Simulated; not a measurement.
The zirconium ion Zr2+, configuration [Kr] 4d2. Method: Dirac Kohn-Sham, RPBE, spin-unpolarised, spherical densities, point nucleus; open shells fill j = l - 1/2 first; computed with a radial shooting solver on a logarithmic mesh with Libxc functionals.

Normalised radial functions P(r) = r R(r) (large component), r in bohr:

r	3p3/2	4s1/2	4d3/2
0.002563	0.0049	0.0685	0.0000
0.003418	0.0084	0.0870	0.0000
0.004559	0.0146	0.1091	0.0000
0.00608	0.0250	0.1344	0.0001
0.008045	0.0418	0.1609	0.0002
0.01073	0.0701	0.1870	0.0005
0.01431	0.1153	0.2067	0.0010
0.01909	0.1852	0.2114	0.0021
0.02526	0.2845	0.1904	0.0045
0.03368	0.4240	0.1300	0.0094
0.04493	0.5951	0.0221	0.0192
0.05992	0.7681	-0.1255	0.0374
0.07928	0.8746	-0.2721	0.0683
0.1057	0.8184	-0.3546	0.1184
0.141	0.4884	-0.2811	0.1880
0.1881	-0.1378	-0.0151	0.2663
0.2489	-0.8819	0.3355	0.3231
0.332	-1.4677	0.5536	0.3177
0.4428	-1.5757	0.3893	0.2058
0.5905	-1.1992	-0.1554	-0.0199
0.7814	-0.6568	-0.7502	-0.3045
1.042	-0.2394	-1.0477	-0.5777
1.39	-0.0538	-0.8899	-0.7306
1.854	-0.0066	-0.4978	-0.7114
2.453	-0.0004	-0.1861	-0.5587
3.272	0.0000	-0.0412	-0.3491
4.364	0.0000	-0.0049	-0.1650
5.82	0.0000	-0.0002	-0.0510
7.7	0.0000	0.0000	-0.0095
10.27	0.0000	0.0000	-0.0008

3p3/2: eigenvalue -327.59 eV, 1 radial node at r = 0.178 bohr, <r> = 0.465 bohr, 90 % of the charge inside 0.705 bohr. 4s1/2: eigenvalue -68.864 eV, 3 radial nodes at r = 0.0471, 0.190, 0.550 bohr, <r> = 1.21 bohr, 90 % of the charge inside 1.77 bohr. 4d3/2: eigenvalue -17.292 eV, 1 radial node at r = 0.578 bohr, <r> = 2.00 bohr, 90 % of the charge inside 3.18 bohr.

The run behind this took 0.11 s (wall time) on one thread (processor not recorded).
